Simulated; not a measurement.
Reactions of CH₉BGeSi, SMILES `B[SiH2][CH2][GeH3]`.

Computed with an electronic-structure code on PBE0-D4/def2-TZVP structures; ΔE is electronic, products minus reactants. CCSD(T)/CBS is the MP2 limit (def2-TZVPP, def2-QZVPP) plus CCSD(T) − MP2 in def2-TZVPP, frozen cores. This one scheme is used for every species. Functionals use def2-TZVPP. For As, Br, Ge outer-core shells are correlated without core-valence functions, which leaves a few kJ/mol of doubt a bond. Scalar relativity is left out up to krypton. Each species was taken in one conformer, which may not be the lowest. Close contacts that the SMILES don't draw, and that count in the energies: H···B 1.36 Å in `B[As](C)[SiH3]`.

```tsv
reaction	PBE-D4 (kJ/mol)	MP2/CBS(def2) (kJ/mol)	ωB97M-V (kJ/mol)	CCSD/CBS(def2) (kJ/mol)	CCSD(T)/CBS(def2) (kJ/mol)
`B[SiH2][CH2][GeH3]` + CH₄ → `B[SiH2]C` + `[CH3][GeH3]`	9	13	8	10	11
`B[SiH2][CH2][GeH3]` + `C[SiH](O)[SiH3]` → `C[SiH2][CH2][GeH3]` + `B[SiH](O)[SiH3]`	-8	-3	-4	-2	-3
`B[SiH2][CH2][GeH3]` + `N[SiH2]S` → `N[SiH2][S][GeH3]` + `B[SiH2]C`	-65	-63	-62	-59	-60
`B[SiH2][CH2][GeH3]` + `CB(O)F` → `O[SiH2][CH2][GeH3]` + `BB(C)F`	65	54	57	56	58
`B[SiH2][CH2][GeH3]` + `[CH3][AlH][O]C[SiH3]` → `B[SiH2]OC[SiH3]` + `[CH3][AlH][CH2][GeH3]`	51	49	48	48	48
`B[SiH2][CH2][GeH3]` + `CB(C)C[SiH3]` → `BB(C)C[SiH3]` + `C[SiH2][CH2][GeH3]`	-5	-7	-6	-4	-4
`B[SiH2][CH2][GeH3]` + `C[As](C)[SiH3]` → `B[As](C)[SiH3]` + `C[SiH2][CH2][GeH3]`	-117	-114	-100	-87	-98
`B[SiH2][CH2][GeH3]` + `N[SiH2]OBF` → `B[SiH2]OBF` + `N[SiH2][CH2][GeH3]`	18	19	18	19	19
`B[SiH2][CH2][GeH3]` + `CO[SiH](O)[SiH3]` → `BO[SiH](O)[SiH3]` + `C[SiH2][CH2][GeH3]`	-249	-274	-264	-260	-261
`B[SiH2][CH2][GeH3]` + `[CH3][AlH][CH2]Br` → `[CH3][AlH][CH2][GeH3]` + `B[SiH2]CBr`	-3	-3	-2	-2	-3
```

Largest T1 diagnostic: 0.014, for `BO[SiH](O)[SiH3]`.

Wall-clock times of runs on species here (5 to 16 atoms): PBE-D4/def2-TZVPP single point (26 runs), 0.3 to 10 s each on 2 to 4 threads, plus one NVIDIA H100 GPU for one of the runs; CCSD(T)/def2-TZVPP single point (26 runs), 0.55 s to 19 min each on 2 to 4 threads, plus one NVIDIA H100 GPU for one of the runs. They ran on various AMD EPYC, Arm Neoverse and Intel Xeon processors (where recorded). Some hosts and some GPUs were shared with other jobs. The program was a development build.
